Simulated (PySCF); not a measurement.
State search for AlAt

Unrestricted PBE0; Al cc-pV(D+d)Z, At cc-pVDZ-PP with ECP60; scalar-relativistic core potentials (PySCF 2.14). Outer shells of the fragments: Al 3s2 3p1; At 5d10 6s2 6p5.

Followed along the bond (rough minima from three points):

```
2Ms+1  unpaired  ⟨S²⟩ at the start  R at minimum (Å)  Te (eV)
    1      none               0.00              2.66     0.00
    3  σ ↑, π ↑               2.00              2.62     2.48
```

Solutions found at the starting distance of 2.620 Å, counted from the lowest of them; the search is not exhaustive and high or unbound solutions are not listed, so other states can lie among these:

```csv
2Ms+1,unpaired,term,E (eV),⟨S²⟩,⟨Lz²⟩,μ (D)
1,none,¹Σ⁺,0.00,0.00,0.00,-1.51
3,"σ ↑, π ↑",³Π,2.47,2.00,1.00,-0.92
1,"σ ↑, π ↓",mixed,2.99,1.01,1.01,-0.32
3,π ↑↑,mixed,4.23,2.01,2.01,4.10
3,π ↑↑,mixed,4.40,2.01,2.01,4.09
1,π ↑↓,mixed,4.42,1.01,2.01,4.08
3,σ ↑↑,³Σ⁺,4.47,2.00,0.00,-0.82
3,"σ ↑, π ↑",³Π,6.07,2.00,1.00,3.82
1,π ↑↓,mixed,6.53,1.01,2.01,0.20
1,"σ ↑, π ↑↓↓",mixed,7.39,2.01,3.02,4.87
```

A term symbol is given only where ⟨S²⟩ and ⟨Lz²⟩ are close to those of a pure state; real π, δ and φ orbitals otherwise mix terms. A positive dipole means Al(−)At(+).

Spin–orbit coupling is left out, which matters for elements this heavy, above all for dissociation energies. Counting both spins, an empty level lies below a filled one in some of these solutions, because spin and occupation are held.

The PySCF run behind this (2 atoms in its input) took 5.8 s of wall time on one thread of Arm Neoverse V2. The host was shared with other jobs, which can slow a run.
